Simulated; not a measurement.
Calculated with an electronic-structure code (gas phase, PBE0-D4/def2-TZVP geometries, no zero-point term in ΔE). CBS: MP2 limit from def2 TZ/QZ plus the TZ coupled-cluster correction, frozen cores. Functionals use def2-TZVPP. B3LYP here is the variant with VWN-RPA as its local correlation; programs differ in this. Each species was taken in one conformer, which may not be the lowest. Close contacts that the SMILES don't draw, and that count in the energies: O···B 1.81 Å in `BC(O)(F)Cl`.

Consider the ligand exchange at a B–C bond: `BC(O)(F)Cl` + `CCN` → `BNCC` + `OC(F)Cl`.

```json
{"species": "`BC(O)(F)Cl`", "B3LYP-D4 energy (Eh)": "-700.13470"}
{"species": "`CCN`", "B3LYP-D4 energy (Eh)": "-135.24359"}
{"species": "`BNCC`", "B3LYP-D4 energy (Eh)": "-160.74542"}
{"species": "`OC(F)Cl`", "B3LYP-D4 energy (Eh)": "-674.70653"}
```

Problem. Work out ΔE.

Solution. ΔE = (-160.74542) + (-674.70653) − (-700.13470) − (-135.24359) = -0.07366 Eh = -193.4 kJ/mol. CCSD(T)/CBS gives -186.7 kJ/mol.

Largest T1 diagnostic among the species: 0.013.

From BLYP to BHLYP (50 % exact exchange), in def2-TZVPP and without D4, ΔE moves by −11.0 kJ/mol. At CCSD(T), def2-SVP lies −10.2 kJ/mol from the extrapolated value and def2-TZVPP −0.2 kJ/mol.

Wall-clock times of runs on species here (6 to 12 atoms): PBE0-D4/def2-TZVPP single point (4 runs), 1.2 to 3.8 s each; PBE0-D4/def2-TZVP vibrational analysis (4 runs), 47 s to 2.9 min each. They ran on 2 threads of Arm Neoverse V1 or Arm Neoverse V2 (where recorded). Some hosts were shared, and the program was a development build.
